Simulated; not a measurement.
Compare A (`C/N=C1\N[SiH2]1`) with its isomer B (`C1=NC[SiH2]N1`).

Computed with an electronic-structure code on PBE0-D4/def2-TZVP structures; ΔE is electronic, products minus reactants. CCSD(T)/CBS adds triple-zeta CCSD(T) − MP2 to the extrapolated MP2 energy (def2 sets, frozen cores). DFT in def2-TZVPP. B3LYP here is the variant with VWN-RPA as its local correlation; programs differ in this.

Problem. Which isomer does CCSD(T)/CBS put lower? Give the gap. (Best estimate.)

Solution. The calculation gave: B, by 45.2 kcal/mol.

Problem. Give E(B) − E(A) in kcal/mol with B3LYP-D4, HF/def2-TZVPP, B2PLYP, CCSD/def2-TZVPP, PBE0-D4, r2SCAN-D4, CCSD(T)/def2-TZVPP. (An estimate is asked.)

Solution. The program gave: B3LYP-D4 -43.0, HF/def2-TZVPP -47.5, B2PLYP -43.3, CCSD/def2-TZVPP -45.7, PBE0-D4 -44.1, r2SCAN-D4 -43.0, CCSD(T)/def2-TZVPP -45.1. None reverses the order clearly.

Largest T1 diagnostic: 0.014.

From PBE to PBE0 (25 % exact exchange), in def2-TZVPP and without D4, E(B) − E(A) moves by −2.9 kcal/mol. The D4 term adds −1.1 kcal/mol with B3LYP and −0.5 kcal/mol with PBE0; it sums over pairs of atoms, weighted by their polarisabilities, and B3LYP, whose exchange is more repulsive, gets the larger term.

Wall times of runs on species here (11 atoms): PBE0-D4/def2-TZVPP single point (2 runs), 2.1 to 2.6 s each; r2SCAN-D4/def2-TZVPP single point (2 runs), 3.8 to 4.4 s each; PBE0-D4/def2-TZVP relaxation (2 runs), 16 to 60 s each; PBE0-D4/def2-TZVP vibrational analysis, 2.7 min. They ran on 4 threads of Arm Neoverse V2 (where recorded). Some hosts were shared, and the program was a development build.
